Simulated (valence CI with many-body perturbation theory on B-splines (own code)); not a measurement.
**E1 transitions of Fr V**

Calculated by configuration interaction combined with many-body perturbation theory (CI+MBPT): five valence electrons over a frozen Dirac-Fock core [Xe] 4f14 5d10, radial functions for each j: 11 s, 11 p, 10 d, 8 f, 5 g, 2 h, with the one-electron correlation potential Σ1, the two-electron term Σ2, the three-electron term Σ3, Breit, model QED; selected CI, second order for the rest, scaled by the run's own slope (own B-spline code, finite nucleus).

No measured levels were compared; by estimate levels hold to about 250 cm⁻¹ or 0.2 % of their energy and the worst to 1 %, as in measured heavy ions of charge 2 to 7; those with d or f electrons hold less well. Among the levels kept, up to 2000 cm⁻¹ of a level comes from second order outside the variational space, and about a tenth of that is noise between levels of different J, which matters for small intervals. The list stops below the first excitations out of the core.

Lines 151 to 200 of 598 in falling wavelength, among levels below 311770 cm⁻¹, chosen from the strongest by gf and those to the six lowest levels. Wavelengths and rates use the calculated energies, so an error of 300 cm⁻¹ moves a line at 1990 Å by 0.6 % and its rate by three times that or more. Electric multipoles are in the length gauge, E1 and E2 with the static RPA response of the core. Weak lines are less certain than strong ones. Lines between different terms over intervals too small for the method are left out, as are lines whose strength nearly cancels. Where a level lies close to another of its J and parity, the split of strength between their lines is uncertain. The highest levels of a list are the least certain.

Levels are named by their leading jj configuration (3d3/2^4 stands for four electrons in 3d with j = 3/2), which in mixed levels can hold well under half, so a name can repeat and another be missing. Letters in brackets count levels of one name in rising energy.

| λ vac (Å) | Upper | Lower | A (s⁻¹) | S (a.u.) |
| --- | --- | --- | --- | --- |
| 1990 | (6s^2 6p1/2 6p3/2 7p3/2) J=3/2 [a] | (6s^2 6p1/2 6p3/2 6d3/2) J=1/2 [b] | 1.13e+08 | 1.77e+00 |
| 1989 | (5f7/2 6s^2 6p3/2^2) J=5/2 | (6s^2 6p1/2 6p3/2 7s) J=5/2 | 4.17e+07 | 9.72e-01 |
| 1989 | (6s^2 6p1/2 6p3/2 7p3/2) J=1/2 [b] | (6s^2 6p1/2 6p3/2 7s) J=3/2 [c] | 8.96e+08 | 6.96e+00 |
| 1986 | (6s^2 6p1/2 6p3/2 7p3/2) J=5/2 [a] | (6s^2 6p1/2 6p3/2 7s) J=3/2 [a] | 5.05e+08 | 1.17e+01 |
| 1983 | (5g7/2 6s^2 6p1/2^2) J=7/2 | (6s^2 6p1/2 6p3/2 7p1/2) J=5/2 | 1.51e+07 | 4.64e-01 |
| 1982 | (6s^2 6p3/2^2 7p1/2) J=3/2 | (6s^2 6p3/2^2 6d3/2) J=3/2 [a] | 2.40e+08 | 3.69e+00 |
| 1976 | (6s^2 6p1/2 6p3/2 7d5/2) J=3/2 | (6s^2 6p1/2 6p3/2 7p3/2) J=3/2 [b] | 8.32e+07 | 1.27e+00 |
| 1975 | (6s^2 6p1/2 6p3/2 8s) J=1/2 | (5f5/2 6s^2 6p3/2^2) J=1/2 | 1.56e+08 | 1.19e+00 |
| 1968 | (6s^2 6p1/2 6p3/2 7d3/2) J=1/2 | (6s^2 6p1/2 6p3/2 7p3/2) J=3/2 [a] | 2.34e+08 | 1.76e+00 |
| 1967 | (6s^2 6p1/2 6p3/2 7d3/2) J=3/2 | (6s^2 6p1/2 6p3/2 7p3/2) J=1/2 [a] | 5.51e+07 | 8.28e-01 |
| 1966 | (6s^2 6p3/2^2 7p1/2) J=5/2 | (6s^2 6p3/2^2 6d3/2) J=7/2 | 4.07e+08 | 9.15e+00 |
| 1964 | (6s^2 6p1/2^2 7d3/2) J=3/2 | (6s^2 6p1/2^2 7p3/2) J=3/2 | 1.72e+08 | 2.58e+00 |
| 1963 | (6s^2 6p1/2^2 8d3/2) J=3/2 | (6s^2 6p1/2 6p3/2 7p3/2) J=3/2 [c] | 9.04e+07 | 1.35e+00 |
| 1957 | (6s^2 6p1/2 6p3/2 8s) J=3/2 | (6s^2 6p1/2 6p3/2 7p3/2) J=3/2 [a] | 1.60e+08 | 2.36e+00 |
| 1955 | (5f7/2 6s 6p1/2^2 6p3/2) J=7/2 | (6s^2 6p1/2 6p3/2 7p3/2) J=7/2 | 7.12e+07 | 2.10e+00 |
| 1954 | (6s^2 6p1/2 6p3/2 7d3/2) J=5/2 [b] | (6s^2 6p1/2 6p3/2 7p3/2) J=3/2 [c] | 3.51e+07 | 7.74e-01 |
| 1951 | (6s^2 6p1/2^2 7p3/2) J=3/2 | (6s^2 6p1/2^2 7s) J=1/2 | 4.60e+08 | 6.75e+00 |
| 1951 | (6s^2 6p1/2 6p3/2 7p3/2) J=5/2 [a] | (6s^2 6p1/2 6p3/2 6d3/2) J=3/2 [b] | 2.05e+08 | 4.50e+00 |
| 1949 | (6s^2 6p3/2^2 7p1/2) J=1/2 | (6s^2 6p3/2^2 6d3/2) J=3/2 [b] | 6.12e+08 | 4.47e+00 |
| 1948 | (6s^2 6p1/2 6p3/2 7p3/2) J=1/2 [a] | (6s^2 6p1/2 6p3/2 7s) J=3/2 [a] | 9.46e+07 | 6.90e-01 |
| 1935 | (6s^2 6p1/2 6p3/2 7p1/2) J=3/2 [b] | (6s^2 6p1/2 6p3/2 6d5/2) J=1/2 | 3.48e+07 | 4.97e-01 |
| 1934 | (6s^2 6p3/2^2 7p1/2) J=3/2 | (6s^2 6p3/2^2 6d3/2) J=5/2 | 2.00e+08 | 2.86e+00 |
| 1924 | (6s^2 6p1/2 6p3/2 7p3/2) J=3/2 [c] | (6s^2 6p1/2 6p3/2 7s) J=3/2 [b] | 3.92e+08 | 5.52e+00 |
| 1923 | (5f7/2 6s 6p1/2^2 6p3/2) J=5/2 | (6s^2 6p1/2 6p3/2 7p3/2) J=3/2 [b] | 1.31e+08 | 2.75e+00 |
| 1923 | (6s^2 6p3/2^2 7p1/2) J=5/2 | (6s^2 6p3/2^2 6d3/2) J=5/2 | 1.39e+08 | 2.93e+00 |
| 1922 | (6s^2 6p1/2 6p3/2 7d5/2) J=5/2 | (6s^2 6p1/2 6p3/2 7p3/2) J=3/2 [a] | 4.85e+08 | 1.02e+01 |
| 1918 | (6s^2 6p1/2 6p3/2 7d5/2) J=3/2 | (5f5/2 6s^2 6p3/2^2) J=1/2 | 2.68e+08 | 3.74e+00 |
| 1918 | (6s^2 6p1/2 6p3/2 8s) J=1/2 | (6s^2 6p1/2 6p3/2 7p3/2) J=3/2 [a] | 2.59e+08 | 1.80e+00 |
| 1914 | (6s^2 6p1/2 6p3/2 7p3/2) J=1/2 [a] | (6s^2 6p1/2 6p3/2 6d3/2) J=3/2 [b] | 7.90e+07 | 5.47e-01 |
| 1914 | (6s^2 6p1/2 6p3/2 7p3/2) J=3/2 [c] | (6s^2 6p1/2 6p3/2 7s) J=5/2 | 2.91e+08 | 4.02e+00 |
| 1909 | (6s^2 6p1/2 6p3/2 7d3/2) J=5/2 [a] | (6s^2 6p1/2 6p3/2 7p3/2) J=5/2 [a] | 1.42e+08 | 2.93e+00 |
| 1906 | (6s^2 6p3/2^2 7p3/2) J=1/2 | (6s^2 6p3/2^2 6d5/2) J=3/2 [a] | 8.35e+08 | 5.71e+00 |
| 1904 | (6s^2 6p1/2^2 8s) J=1/2 | (6s^2 6p1/2^2 7p3/2) J=3/2 | 8.87e+08 | 6.04e+00 |
| 1903 | (6s^2 6p1/2 6p3/2 7p3/2) J=3/2 [a] | (6s^2 6p1/2 6p3/2 7s) J=3/2 [a] | 1.26e+08 | 1.71e+00 |
| 1898 | (6s^2 6p1/2 6p3/2 7d3/2) J=7/2 | (6s^2 6p1/2 6p3/2 7p3/2) J=7/2 | 1.82e+08 | 4.90e+00 |
| 1896 | (6s^2 6p1/2 6p3/2 7p3/2) J=3/2 [b] | (6s^2 6p1/2 6p3/2 6d5/2) J=5/2 [b] | 1.71e+08 | 2.30e+00 |
| 1892 | (6s^2 6p1/2 6p3/2 6f7/2) J=7/2 | (6s^2 6p3/2^2 7s) J=5/2 | 4.52e+07 | 1.21e+00 |
| 1892 | (6s^2 6p1/2 6p3/2 7p1/2) J=3/2 [b] | (6s^2 6p1/2 6p3/2 6d3/2) J=5/2 [b] | 1.16e+08 | 1.56e+00 |
| 1887 | (6s^2 6p3/2^2 7p3/2) J=7/2 | (6s^2 6p3/2^2 6d5/2) J=5/2 [a] | 3.36e+08 | 8.90e+00 |
| 1886 | (5f5/2 6s^2 6p3/2^2) J=3/2 | (6s^2 6p1/2 6p3/2 6d3/2) J=5/2 [b] | 3.42e+07 | 4.53e-01 |
| 1883 | (6s^2 6p1/2^2 8d3/2) J=3/2 | (6s^2 6p1/2 6p3/2 7p3/2) J=3/2 [b] | 2.92e+07 | 3.85e-01 |
| 1881 | (6s^2 6p3/2^2 7p3/2) J=5/2 | (6s^2 6p3/2^2 6d5/2) J=5/2 [a] | 4.13e+08 | 8.14e+00 |
| 1881 | (6s^2 6p1/2 6p3/2 7d3/2) J=5/2 [b] | (5f7/2 6s^2 6p3/2^2) J=5/2 | 2.24e+07 | 4.42e-01 |
| 1876 | (6s^2 6p1/2 6p3/2 8s) J=3/2 | (6s^2 6p1/2 6p3/2 7p3/2) J=5/2 [a] | 7.46e+08 | 9.73e+00 |
| 1876 | (6s^2 6p3/2^2 7p3/2) J=5/2 | (6s^2 6p3/2^2 6d5/2) J=3/2 [a] | 2.09e+08 | 4.09e+00 |
| 1875 | (6s^2 6p1/2 6p3/2 6f5/2) J=3/2 | (6s^2 6p3/2^2 7s) J=5/2 | 6.88e+07 | 8.95e-01 |
| 1875 | (6s^2 6p1/2 6p3/2 7d3/2) J=5/2 [b] | (6s^2 6p1/2 6p3/2 7p3/2) J=3/2 [b] | 3.98e+07 | 7.78e-01 |
| 1875 | (6s^2 6p1/2 6p3/2 8s) J=1/2 | (6s^2 6p1/2 6p3/2 7p3/2) J=1/2 [a] | 4.47e+08 | 2.91e+00 |
| 1873 | (6s^2 6p1/2^2 6f5/2) J=5/2 | (6s^2 6p1/2 6p3/2 7s) J=3/2 [c] | 3.47e+07 | 6.75e-01 |
| 1871 | (6s^2 6p1/2 6p3/2 7p3/2) J=3/2 [a] | (6s^2 6p1/2 6p3/2 6d3/2) J=3/2 [b] | 4.51e+07 | 5.83e-01 |

Run time: the run behind this took 12 min (wall time) on one thread of Intel Xeon at 2.3 GHz. The host was shared with other jobs, which can slow a run.
